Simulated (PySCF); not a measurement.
**`InChI=1S/C6HF5/c7-4-2-1-3-5(8)6(9,10)11/h4H`**

Molfile (atoms numbered from 1):
```
C6HF5
     RDKit          3D

 12 11  0  0  0  0  0  0  0  0999 V2000
    4.2693    0.5389   -0.9581 F   0  0  0  0  0  0  0  0  0  0  0  0
    3.4983    0.4919    0.1293 C   0  0  0  0  0  0  0  0  0  0  0  0
    2.2391    0.1433    0.0933 C   0  0  0  0  0  0  0  0  0  0  0  0
    1.0168   -0.1943    0.0684 C   0  0  0  0  0  0  0  0  0  0  0  0
   -0.2069   -0.5270    0.0642 C   0  0  0  0  0  0  0  0  0  0  0  0
   -1.4772   -0.8393    0.0460 C   0  0  0  0  0  0  0  0  0  0  0  0
   -1.9309   -2.0962    0.2024 F   0  0  0  0  0  0  0  0  0  0  0  0
   -2.5882    0.1742   -0.1331 C   0  0  0  0  0  0  0  0  0  0  0  0
   -3.4092   -0.1456   -1.1387 F   0  0  0  0  0  0  0  0  0  0  0  0
   -3.3469    0.2915    0.9656 F   0  0  0  0  0  0  0  0  0  0  0  0
   -2.0908    1.3882   -0.3962 F   0  0  0  0  0  0  0  0  0  0  0  0
    4.0278    0.7736    1.0310 H   0  0  0  0  0  0  0  0  0  0  0  0
  1  2  1  0
  2  3  2  0
  3  4  2  0
  4  5  2  0
  5  6  2  0
  6  7  1  0
  6  8  1  0
  8  9  1  0
  8 10  1  0
  8 11  1  0
  2 12  1  0
M  END
```

The calculation used TDDFT CAM-B3LYP/def2-SVPD circular dichroism and optical rotation, one conformer, gas phase (PySCF). Geometry: GFN2-xTB.

No stereocentre is labelled: unless the shape is locked (an allene, a helicene, a hindered biaryl), the mirror image is equally populated and a measured rotation or CD is zero.

Task: Draw the ECD and absorption spectra from the lowest 12 states, each a Gaussian of half-width 0.25 eV at 1/e height.

Result: 
| E (eV) | λ (nm) | Δε (L mol⁻¹ cm⁻¹) | ε (L mol⁻¹ cm⁻¹) |
| --- | --- | --- | --- |
| 3.10 | 400 | 0.00 | 0.226 |
| 3.25 | 382 | 0.00 | 1.74 |
| 3.40 | 365 | 0.00 | 6.59 |
| 3.55 | 349 | +0.01 | 12.7 |
| 3.70 | 335 | +0.07 | 14.3 |
| 3.85 | 322 | +0.16 | 12.7 |
| 4.00 | 310 | +0.16 | 9.37 |
| 4.15 | 299 | +0.08 | 4.56 |
| 4.30 | 288 | +0.02 | 4.54 |
| 4.45 | 279 | +0.02 | 25 |
| 4.60 | 270 | +0.06 | 86 |
| 4.75 | 261 | +0.10 | 144 |
| 4.90 | 253 | +0.08 | 118 |
| 5.05 | 246 | +0.03 | 47.1 |
| 5.20 | 239 | +0.01 | 9.23 |
| 5.35 | 232 | 0.00 | 7.29 |
| 5.50 | 225 | -0.01 | 200 |
| 5.65 | 220 | -0.10 | 3020 |
| 5.80 | 214 | -0.74 | 22300 |
| 5.95 | 208 | -2.66 | 79800 |
| 6.10 | 203 | -4.64 | 139000 |
| 6.25 | 198 | -3.87 | 118000 |
| 6.40 | 194 | -1.29 | 49000 |
| 6.55 | 189 | +0.45 | 9900 |
| 6.70 | 185 | +1.04 | 1020 |
| 6.85 | 181 | +0.94 | 93.4 |
| 7.00 | 177 | +0.31 | 40.9 |
| 7.15 | 173 | -0.35 | 63.2 |
| 7.30 | 170 | -0.28 | 242 |
| 7.45 | 166 | -0.08 | 1610 |
| 7.60 | 163 | -1.35 | 7020 |
| 7.75 | 160 | -3.04 | 15700 |
| 7.90 | 157 | -1.09 | 18200 |

Δε uses R in velocity form, ε uses f in length form. Only the states computed contribute, so the short-wavelength end is incomplete.

The sign of the CD band at 316 nm isn't settled: the length form gives the opposite one.

Run time: the PySCF run behind this (12 atoms in its input) took 2.4 min of wall time on one thread of Arm Neoverse V1, with a peak memory of 1.1 GiB. The host was shared, so the time is rough.
